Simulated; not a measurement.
Method: non-relativistic Kohn-Sham, LDA (Slater exchange, VWN5 correlation), spin-polarised, spherical densities, point nucleus; open shells are filled with parallel spins first (spin-orbit coupling, left out, can overturn this in heavy ions); computed with a radial shooting solver on a logarithmic mesh with Libxc functionals. Response by self-consistent Sternheimer equations with the Hartree and adiabatic LDA kernel. For heavy and open-shell atoms this level of theory can miss by tens of per cent. Estimate the static dipole polarisabilities of Ge3+ ([Ar] 3d10 4s1) and Mo3+ ([Kr] 4d3) and the C6 coefficients of the three pairs.

Answer. alpha = 6.013 and 5.677 bohr^3; C6 = 14.48 (Ge3+-Ge3+), 18.55 (Ge3+-Mo3+), 25.51 (Mo3+-Mo3+) hartree bohr^6.

Time and hardware: of two timed runs behind this, the shorter took 0.6 s of wall time and the longer 0.85 s, on one thread (processor not recorded).
